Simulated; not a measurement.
Input and output for BH6SbSi (`[BH2][SbH][SiH3]`).

```yaml
crystal:
  periodic: [false, false, false]
  atoms:
    - {symbol: B, position_ang: [-1.255835, 1.028378, -0.920247]}
    - {symbol: Sb, position_ang: [0.938105, 0.897076, -0.849138]}
    - {symbol: Si, position_ang: [0.752223, -1.198742, 0.616092]}
    - {symbol: H, position_ang: [-1.861892, 0.113749, -1.392548]}
    - {symbol: H, position_ang: [-1.835740, 2.007511, -0.563607]}
    - {symbol: H, position_ang: [1.156982, 1.986095, 0.444221]}
    - {symbol: H, position_ang: [2.082050, -1.488085, 1.212424]}
    - {symbol: H, position_ang: [0.355774, -2.318230, -0.276327]}
    - {symbol: H, position_ang: [-0.243168, -1.073952, 1.711929]}
basis:
  gaussian: {orbitals: def2-TZVPD, fitting: {mean_field: cc-pVTZ-jkfit}}
total_charge: 1
magnetization: {spin_polarized: false, initial_magnetization: 1}
hamiltonian: {xc: {name: revPBE}, dispersion: d3bjatm}
```

```sh
$ dft run in.yaml --threads 2 --pin off --events-out ev --progress --plain --max-ram 4352MiB
```

Output, abridged:

```
Functional definition: revPBE
Error: <dir> the basis set cc-pVTZ-JKFIT has no functions for Sb
```
